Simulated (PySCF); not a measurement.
Species: C₄H₁₁NOSi₃.
Cartesian coordinates in Å at the GFN2-xTB level; atoms count from 1:
```xyz
20
C4H11NOSi3 angstrom
Si     1.9816    1.2963   -1.1532
C      1.3044   -0.1687   -0.2282
C      2.1211   -1.2486    0.2386
C      1.3317   -2.0855    0.9457
O      0.0564   -1.6129    0.9564
C      0.0490   -0.4630    0.2456
N     -1.1752    0.1427    0.1960
Si    -1.6727    1.2143   -1.0844
Si    -2.2410   -0.4615    1.4584
H      3.3925    1.4335   -0.7735
H      1.2700    2.5263   -0.7965
H      1.9197    1.0955   -2.6077
H      3.1709   -1.3572    0.0541
H      1.5154   -2.9994    1.4737
H     -3.0762    0.9033   -1.3581
H     -1.5441    2.5980   -0.6214
H     -0.8458    0.9288   -2.2518
H     -1.5285   -0.3389    2.7269
H     -3.3864    0.4434    1.4030
H     -2.6481   -1.8355    1.1733
```

Computed at PBE0/pcSseg-1 (PySCF, non-relativistic), with Q(17O) = −0.0256 b, Q(14N) = 0.02044 b: O5, 17O (I = 5/2): χzz = -8.679 MHz, η = 0.257; N7, 14N (I = 1): χzz = -3.485 MHz, η = 0.623.

Question: Where would the pure quadrupole (NQR) lines of 17O at O5 fall for the rigid, isolated species?

Answer: From the eigenvalues of H = χ/[4I(2I − 1)] × [3Iz² − I(I + 1) + η(Ix² − Iy²)], steps between neighbouring levels, labelled as for η = 0: ±1/2↔±3/2 1.392 MHz, ±3/2↔±5/2 2.570 MHz (furan-type oxygen).

Question: Where would the pure quadrupole (NQR) lines of 14N at N7 fall for the rigid, isolated species?

Answer: From ν± = (3/4)|χ|(1 ± η/3) and ν0 = |χ|η/2: ν+ 3.157 MHz, ν− 2.071 MHz, ν0 1.086 MHz (nitrogen bridging silicon atoms).

In a crystal, neighbours and librations shift these lines. GFN2-xTB bond lengths can be off by several hundredths of an ångström, more for odd bonds, and the gradients follow them. A larger basis could move these couplings by a tenth or more.

Run time: the PBE0/pcSseg-1 NMR shielding run behind this (20 atoms in its input) needed 2 min of wall time on one thread of Arm Neoverse N1, with a peak memory of 1 GiB. The host was shared with other jobs.
